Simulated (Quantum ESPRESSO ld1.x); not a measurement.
U XXXVIII, configuration [Kr] 4d10 4f9. All-electron calculation, scalar-relativistic Kohn-Sham, LDA (Slater exchange, Perdew-Zunger correlation), spin-polarised, spherical densities, point nucleus; open shells are filled with parallel spins first. Program: ld1.x of Quantum ESPRESSO 7.5.

Normalised radial functions P(r) = r R(r), r in bohr:

r            4d up   4f up
0.0007047   0.0000  0.0000
0.0009176   0.0001  0.0000
0.001185    0.0001  0.0000
0.001531    0.0002  0.0000
0.001994    0.0004  0.0000
0.002575    0.0008  0.0000
0.003327    0.0015  0.0000
0.004332    0.0030  0.0000
0.005596    0.0058  0.0001
0.007228    0.0112  0.0001
0.009412    0.0220  0.0003
0.01216     0.0418  0.0009
0.01583     0.0793  0.0022
0.02045     0.1434  0.0054
0.02642     0.2499  0.0129
0.0344      0.4207  0.0307
0.04443     0.6517  0.0682
0.0574      0.9229  0.1440
0.07474     1.1570  0.2916
0.09654     1.1827  0.5341
0.1247      0.8308  0.8899
0.1624      0.0047  1.3361
0.2098     -1.0278  1.7222
0.271      -1.8043  1.8806
0.3528     -1.8972  1.6735
0.4558     -1.3474  1.1715
0.5887     -0.6381  0.6045
0.7666     -0.1772  0.2005
0.9903     -0.0274  0.0401
1.279      -0.0019  0.0040
1.666      0.0000  0.0001

4d up: eigenvalue -1943.5 eV, 1 radial node at r = 0.163 bohr, <r> = 0.338 bohr, 90 % of the charge inside 0.495 bohr. 4f up: eigenvalue -1597.9 eV, 0 radial nodes, <r> = 0.320 bohr, 90 % of the charge inside 0.484 bohr.

Time and hardware: the run behind this took 0.82 s (wall time) on one thread (processor not recorded).
